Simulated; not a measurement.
Effect of the nuclear size on the seaborgium ion Sg+, [Rn] 5f14 6d3 7s2. Calculated with a radial shooting solver on a logarithmic mesh with Libxc functionals: Dirac Kohn-Sham, exchange-only LDA, spin-unpolarised, spherical densities, finite nucleus; open shells are shared between the two j in proportion to 2j + 1; Fermi nuclear charge, rms radius 5.97 fm. The rms radius is varied about that value; shifts are against it.

| rms radius (fm) | total energy shift (eV) | density at nucleus (e/bohr^3) | 1s1/2 shift (meV) | 2s1/2 shift (meV) | 6s1/2 shift (meV) | 6p1/2 shift (meV) | 7s1/2 shift (meV) | 6d5/2 shift (meV) | 7p1/2 (empty) shift (meV) |
|---|---|---|---|---|---|---|---|---|---|
| 4.9881 | -446 | 2.358e+07 | -164000 | -32400 | -131 | -7.65 | -13.0 | 6.67 | 1.60 |
| 5.716 | -116 | 2.114e+07 | -42500 | -8410 | -34.0 | -2.00 | -3.36 | 1.73 | 0.413 |
| 5.9666 | 0 | 2.043e+07 | 0.000 | 0.000 | 0.000 | 0.000 | 0.000 | 0.000 | 0.000 |
| 6.1456 | 83.4 | 1.995e+07 | 30600 | 6050 | 24.4 | 1.45 | 2.41 | -1.25 | -0.297 |
| 7.0287 | 502 | 1.791e+07 | 184000 | 36400 | 147 | 8.77 | 14.5 | -7.50 | -1.78 |

Slopes of the eigenvalues against <r^2> in GHz/fm^2, as finite differences over the two radii next to the reference (eigenvalue slopes, not the field-shift constants of lines): 1s1/2 3470000, 2s1/2 686000, 6s1/2 2770, 6p1/2 163, 7s1/2 274, 6d5/2 -141, 7p1/2 (empty) -33.7.

Run times: 5 timed runs behind this took 0.3 to 0.31 s of wall time each (median 0.31 s), on one thread (processor not recorded).
